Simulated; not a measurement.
Reactions of C₆H₁₄S (`CCCSCCC`).

Isolated molecules relaxed with PBE0-D4/def2-TZVP; ΔE leaves out vibrations. CCSD(T)/CBS is the MP2 limit (def2-TZVPP, def2-QZVPP) plus CCSD(T) − MP2 in def2-TZVPP, frozen cores. This one scheme is used for every species. Elements past krypton have def2 core potentials. For Ga, Sb outer-core shells are correlated without core-valence functions, which leaves a few kJ/mol of doubt a bond. Scalar relativity is left out up to krypton. One conformer a species, not always the lowest.

Q: Order these by ΔE at CCSD(T)/CBS, lowest first. (An estimate is asked.)
A. `CCCSCCC` + H₂ → `CCCSCC` + CH₄
B. `CCCSCCC` + `[OH][Sb]([F])[SiH3]` → `C[O][Sb]([F])[SiH3]` + `CCCSCC`
C. `CCCSCCC` + `[OH][GaH][F]` → `CC[O][GaH][F]` + `CCCSC`
D. `CCCSCCC` + H₂ → `CCCSC` + `CC`

A: A (-0.70 eV), D (-0.57 eV), C (+0.46 eV), B (+0.57 eV).

Largest T1 diagnostic: 0.015, for `[OH][Sb]([F])[SiH3]`.

Wall-clock times of runs on species here: PBE0-D4/def2-TZVP vibrational analysis (8 runs), 0.15 s to 4.7 min each. They ran on 2 to 4 threads of various Arm Neoverse and Intel Xeon processors (where recorded). Some shared hosts; development build.
